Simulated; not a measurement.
Reactions of CH₅ClO₂Si₂, SMILES `[SiH3]O[Si]1(Cl)CO1`.

Isolated molecules relaxed with PBE0-D4/def2-TZVP; ΔE leaves out vibrations. CBS: MP2 limit from def2 TZ/QZ plus the TZ coupled-cluster correction, frozen cores. DFT in def2-TZVPP. def2 core potentials past Kr. For Br, Ga, Ge, In outer-core shells are correlated without core-valence functions, which leaves a few kJ/mol of doubt a bond. Scalar relativity is left out up to krypton. Each species was taken in one conformer, which may not be the lowest.

```
                                                                              reaction  B2PLYP (eV)  MP2/CBS(def2) (eV)  r2SCAN-D4 (eV)  CCSD(T)/CBS(def2) (eV)
           `[SiH3]O[Si]1(Cl)CO1` + `C[SiH](O)F` → `F[Si]1(Cl)CO1` + `C[SiH](O)O[SiH3]`         0.13                0.15            0.12                    0.14
   `[SiH3]O[Si]1(Cl)CO1` + `B[CH](C)[GeH3]` → `B[CH]([SiH3])[GeH3]` + `CO[Si]1(Cl)CO1`         1.44                1.48            1.40                    1.43
            `[SiH3]O[Si]1(Cl)CO1` + `[OH][GeH3]` → `[SiH3][O][GeH3]` + `O[Si]1(Cl)CO1`         0.00                0.01            0.00                    0.01
             `[SiH3]O[Si]1(Cl)CO1` + `BN[SiH3]` → `BN([SiH3])[SiH3]` + `O[Si]1(Cl)CO1`         0.70                0.63            0.65                    0.64
      `[SiH3]O[Si]1(Cl)CO1` + `[OH][GeH2][F]` → `[F][GeH2][O][SiH3]` + `O[Si]1(Cl)CO1`         0.03                0.04            0.03                    0.04
           `[SiH3]O[Si]1(Cl)CO1` + `[CH3][InH2]` → `C[Si]1(Cl)CO1` + `[SiH3][O][InH2]`         0.25                0.24            0.21                    0.24
               `[SiH3]O[Si]1(Cl)CO1` + `B[SiH2]C` → `C[SiH2]B[SiH3]` + `O[Si]1(Cl)CO1`         1.19                1.22            1.05                    1.14
`[SiH3]O[Si]1(Cl)CO1` + `[NH2][GaH][SiH3]` → `[SiH3][NH][GaH][SiH3]` + `O[Si]1(Cl)CO1`         0.51                0.49            0.49                    0.50
                 `[SiH3]O[Si]1(Cl)CO1` + `C=NC=N` → `C=N/C=N/[SiH3]` + `O[Si]1(Cl)CO1`         0.65                0.63            0.61                    0.67
   `[SiH3]O[Si]1(Cl)CO1` + `CO[Si](C)(O)Br` → `CO[Si]1(Cl)CO1` + `C[Si](O)(Br)O[SiH3]`        -0.01               -0.02           -0.02                   -0.01
```

Largest T1 diagnostic: 0.015, for `[SiH3][O][InH2]`.

Wall times of runs on species here (6 to 13 atoms): PBE0-D4/def2-TZVPP single point (25 runs), 0.4 to 14 s each on 2 to 4 threads, plus one NVIDIA H100 GPU for 3 of the runs; r2SCAN-D4/def2-TZVPP single point (25 runs), 0.75 to 18 s each on 2 to 4 threads, plus one NVIDIA H100 GPU for 3 of the runs; PBE0-D4/def2-TZVP vibrational analysis (14 runs), 11 s to 3.5 min each on 2 to 4 threads; CCSD(T)/def2-TZVPP single point (25 runs), 2.5 s to 6.2 min each on 2 to 4 threads, plus one NVIDIA H100 GPU for 4 of the runs. They ran on various AMD EPYC, Arm Neoverse and Intel Xeon processors (where recorded). Some hosts and some GPUs were shared with other jobs. The program was a development build.
